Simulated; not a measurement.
Values are calculated unless marked as measured or tabulated.
Initial-state core-level shifts of the radon ion Rn2+ when its valence configuration changes from [Hg] 6p4. Code: a radial shooting solver on a logarithmic mesh with Libxc functionals. Model: scalar-relativistic Kohn-Sham, SCAN, spin-unpolarised, spherical densities, finite nucleus; meta-GGA in the generalised Kohn-Sham scheme; Fermi nuclear charge, rms radius 5.6915 fm. Shifts are changes of the shell-averaged eigenvalues in eV (positive: less bound); the change of the density at the nucleus, which sets a Mossbauer isomer shift, is in e/bohr^3, on a base of 4.092e+06.

| valence | 2s | 2p | 4s | 4p | density at nucleus |
|---|---|---|---|---|---|
| [Xe] 4f14 5d9 6s2 6p5 | -7.856 | -7.842 | -7.384 | -7.357 | +142.5 |
| [Xe] 4f14 5d9.5 6s2 6p4.5 | -3.917 | -3.910 | -3.688 | -3.676 | +70.0 |
| [Xe] 4f14 5d9 6s1.5 6p5.5 | -8.736 | -8.719 | -8.276 | -8.248 | -158.4 |
| [Xe] 4f13 5d10 6s2 6p5 | -26.336 | -26.164 | -24.347 | -23.378 | +444.8 |
| [Xe] 4f12 5d10 6s2 6p6 | -53.480 | -53.128 | -49.138 | -47.158 | +907.4 |
| [Xe] 4f14 5d9 6s1 6p6 | -9.600 | -9.580 | -9.157 | -9.127 | -468.5 |
| [Xe] 4f14 5d8 6s2 6p6 | -15.800 | -15.772 | -14.798 | -14.741 | +290.7 |

Run times: 8 timed runs behind this took 0.16 to 0.2 s of wall time each (median 0.17 s), on one thread (processor not recorded).
